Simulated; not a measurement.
Polarisability of the plutonium ion Pu+, [Rn] 5f6 7s1, at imaginary frequency. All-electron calculation, non-relativistic Kohn-Sham, LB94 model potential, spin-unpolarised, spherical densities, point nucleus; relativity is left out, which matters for an element this heavy. Program: a radial shooting solver on a logarithmic mesh with Libxc functionals. Response by self-consistent Sternheimer equations with the Hartree and adiabatic LDA kernel.

| w (hartree) | alpha1(iw) (bohr^3) |
|---|---|
| 0.00266 | 84.47 |
| 0.0143 | 83.42 |
| 0.0360 | 78.07 |
| 0.0697 | 65.07 |
| 0.118 | 47.10 |
| 0.186 | 31.34 |
| 0.280 | 20.86 |
| 0.413 | 14.46 |
| 0.605 | 10.28 |
| 0.892 | 7.149 |
| 1.35 | 4.617 |
| 2.12 | 2.665 |
| 3.59 | 1.314 |
| 6.94 | 0.4944 |
| 17.5 | 0.1120 |

Static values: alpha1 = 84.51 bohr^3 (12.52 angstrom^3; uncoupled 130.0).

The run behind this took 5 s of wall time on one thread (processor not recorded).
